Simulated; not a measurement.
Program: an electronic-structure code.

The input (input.yaml):

```yaml
crystal:
  periodic: [false, false, false]
  atoms:
    - { symbol: O, position_ang: [-1.997336, 0.366642, -0.358914] }
    - { symbol: Sn, position_ang: [-0.0816, 0.977457, -0.27487] }
    - { symbol: Al, position_ang: [1.112784, -1.184099, 0.85191] }
    - { symbol: H, position_ang: [-2.158334, -0.273267, -1.075717] }
    - { symbol: H, position_ang: [0.586788, 1.634837, -1.694193] }
    - { symbol: H, position_ang: [-0.281259, 2.457183, 0.792406] }
    - { symbol: H, position_ang: [0.177802, -2.494737, 0.994284] }
    - { symbol: H, position_ang: [-1.847336, 0.466642, -0.358914] }
basis:
  gaussian: { orbitals: def2-SVP }
hamiltonian:
  xc: b3lyp
md:
  timestep: 1.0
  n_steps: 25
  ensemble: nvt_nose_hoover
  temperature: 200.0
  initial_velocities: maxwell_boltzmann
  seed: 600332
scf:
  lower_state_search: "off"
```

Run as:

```bash
$ dft run input.yaml --threads 1 --pin off --max-ram 2048MiB --backend cpu --events-out ev --progress --plain --runs-dir out
```

**Question.** Is this a sound run?

**Answer.** The last atom was typed 0.18 Å from the first. The program accepted the input, but its numbers aren't properties of this system. All steps were run.

```
md step     0: t =     0.00 fs  T =   200.0 K  F+E_penalty+E_count = -14267.36387507 eV  E_kin = 0.155112 eV  conserved = -14267.20876307 eV  (18 SCF iters)
md step     1: t =     1.00 fs  T = 5053123.1 K  F+E_penalty+E_count = -14547.08892232 eV  E_kin = 3919.000104 eV  conserved = -5346.59900061 eV  (41 SCF iters)
md step     2: t =     2.00 fs  T = 1081360.9 K  F+E_penalty+E_count = -14546.28487630 eV  E_kin = 838.660285 eV  conserved = -5346.59228447 eV  (32 SCF iters)
md step     3: t =     3.00 fs  T = 314461.5 K  F+E_penalty+E_count = -14545.55213383 eV  E_kin = 243.883781 eV  conserved = -5346.57198814 eV  (27 SCF iters)
md step     4: t =     4.00 fs  T = 121080.4 K  F+E_penalty+E_count = -14545.30965754 eV  E_kin = 93.905086 eV  conserved = -5346.57086889 eV  (28 SCF iters)
md step     5: t =     5.00 fs  T = 55530.7 K  F+E_penalty+E_count = -14545.37895088 eV  E_kin = 43.067374 eV  conserved = -5346.57263623 eV  (27 SCF iters)
md step     6: t =     6.00 fs  T = 28754.0 K  F+E_penalty+E_count = -14545.63717780 eV  E_kin = 22.300478 eV  conserved = -5346.58063913 eV  (27 SCF iters)
md step     7: t =     7.00 fs  T = 16290.7 K  F+E_penalty+E_count = -14545.94619811 eV  E_kin = 12.634428 eV  conserved = -5346.60227570 eV  (28 SCF iters)
md step     8: t =     8.00 fs  T =  9747.2 K  F+E_penalty+E_count = -14546.08818932 eV  E_kin = 7.559510 eV  conserved = -5346.63101063 eV  (28 SCF iters)
md step     9: t =     9.00 fs  T =  5895.8 K  F+E_penalty+E_count = -14545.93450570 eV  E_kin = 4.572544 eV  conserved = -5346.61828283 eV  (26 SCF iters)
md step    10: t =    10.00 fs  T =  3727.1 K  F+E_penalty+E_count = -14545.85542834 eV  E_kin = 2.890594 eV  conserved = -5346.60211727 eV  (27 SCF iters)
md step    11: t =    11.00 fs  T =  2617.4 K  F+E_penalty+E_count = -14546.02328197 eV  E_kin = 2.029959 eV  conserved = -5346.63196641 eV  (28 SCF iters)
md step    12: t =    12.00 fs  T =  1843.4 K  F+E_penalty+E_count = -14546.08483792 eV  E_kin = 1.429649 eV  conserved = -5346.63474893 eV  (27 SCF iters)
md step    13: t =    13.00 fs  T =  1233.5 K  F+E_penalty+E_count = -14546.03314688 eV  E_kin = 0.956640 eV  conserved = -5346.62750899 eV  (27 SCF iters)
md step    14: t =    14.00 fs  T =   843.2 K  F+E_penalty+E_count = -14546.00216788 eV  E_kin = 0.653953 eV  conserved = -5346.62440073 eV  (27 SCF iters)
md step    15: t =    15.00 fs  T =   645.1 K  F+E_penalty+E_count = -14546.03896894 eV  E_kin = 0.500284 eV  conserved = -5346.62635808 eV  (27 SCF iters)
md step    16: t =    16.00 fs  T =   540.7 K  F+E_penalty+E_count = -14546.10755513 eV  E_kin = 0.419315 eV  conserved = -5346.63173836 eV  (26 SCF iters)
md step    17: t =    17.00 fs  T =   432.4 K  F+E_penalty+E_count = -14546.14015253 eV  E_kin = 0.335360 eV  conserved = -5346.63486098 eV  (27 SCF iters)
md step    18: t =    18.00 fs  T =   308.8 K  F+E_penalty+E_count = -14546.12287438 eV  E_kin = 0.239515 eV  conserved = -5346.63051937 eV  (27 SCF iters)
md step    19: t =    19.00 fs  T =   241.7 K  F+E_penalty+E_count = -14546.12866195 eV  E_kin = 0.187477 eV  conserved = -5346.62873175 eV  (27 SCF iters)
md step    20: t =    20.00 fs  T =   233.5 K  F+E_penalty+E_count = -14546.17732304 eV  E_kin = 0.181090 eV  conserved = -5346.63369075 eV  (26 SCF iters)
md step    21: t =    21.00 fs  T =   211.1 K  F+E_penalty+E_count = -14546.20671650 eV  E_kin = 0.163721 eV  conserved = -5346.63512417 eV  (26 SCF iters)
md step    22: t =    22.00 fs  T =   164.1 K  F+E_penalty+E_count = -14546.20530913 eV  E_kin = 0.127301 eV  conserved = -5346.63314737 eV  (26 SCF iters)
md step    23: t =    23.00 fs  T =   132.7 K  F+E_penalty+E_count = -14546.20814360 eV  E_kin = 0.102881 eV  conserved = -5346.63192027 eV  (26 SCF iters)
md step    24: t =    24.00 fs  T =   132.7 K  F+E_penalty+E_count = -14546.23397641 eV  E_kin = 0.102915 eV  conserved = -5346.63277958 eV  (27 SCF iters)
md step    25: t =    25.00 fs  T =   142.9 K  F+E_penalty+E_count = -14546.26905720 eV  E_kin = 0.110831 eV  conserved = -5346.63464011 eV  (27 SCF iters)
Total energy: -14546.26947339 eV, -534.5655433316 hartree
Atom 0 at    -3.373499    -0.564235    -0.365273 Å, force     1.367514     0.461725    -0.359229 eV/Å
Atom 1 at    -0.084528     0.974824    -0.271877 Å, force    -0.648837    -0.321170     0.185489 eV/Å
Atom 2 at     1.100145    -1.174123     0.845173 Å, force    -0.296271     0.149130    -0.128571 eV/Å
Atom 3 at    -2.756434    -0.586502    -1.138209 Å, force    -0.637632    -0.188834     0.286782 eV/Å
Atom 4 at     0.598654     1.628426    -1.732266 Å, force     0.037553    -0.019363    -0.025579 eV/Å
Atom 5 at    -0.228757     2.362593     0.767446 Å, force     0.045188    -0.047285     0.000622 eV/Å
Atom 6 at     0.336445    -2.566384     1.048639 Å, force     0.134169    -0.032896     0.040449 eV/Å
Atom 7 at    21.053417    15.770453    -0.359025 Å, force    -0.001684    -0.001306     0.000037 eV/Å
Dipole moment:    -0.621564    -1.464680     0.061803 e Å
```

Timing: the B3LYP/def2-SVP dynamics run behind this (8 atoms in its input) took 71 s of wall time on one thread of Arm Neoverse V1, with a peak memory of 0.17 GiB. The host was shared, so the time is rough. The program was a development build.
